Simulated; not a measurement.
Trial structure: [TeCl2]+, multiplicity 2.

```xyz
3

Te    -0.0198    -0.0145     1.0331
Cl     1.1057     1.3266    -0.5144
Cl    -1.0860    -1.3121    -0.5187
```
Charge +1, spin multiplicity 2.

### Question
What does the optimisation end at, by PBE0/def2-TZVP with def2 ECPs, unrestricted as run?

### Answer
After 4 energy evaluations the energy has fallen by 0.114 eV and the intended bonds are there, in a shape that is bent, 101°. The end point (C2v): minimum.

Final distances Te1–Cl2 2.244 Å, Te1–Cl3 2.244 Å; angles at Te1 101°.

No other multiplicity that converged ends lower. At the end point <S²> = 0.75. Spin–orbit coupling is left out, which matters for heavy atoms. Bonds are judged by distance (1.2 times the sum of covalent radii, 1.32 for bridging hydrogen, 1.5 where pieces are held stiffly; atoms across a flat four-ring of two O, N, S or halogen bridges, and doubly bridged s-block atoms, are not joined).

The first relaxation and Hessian took very roughly 70 core-seconds.
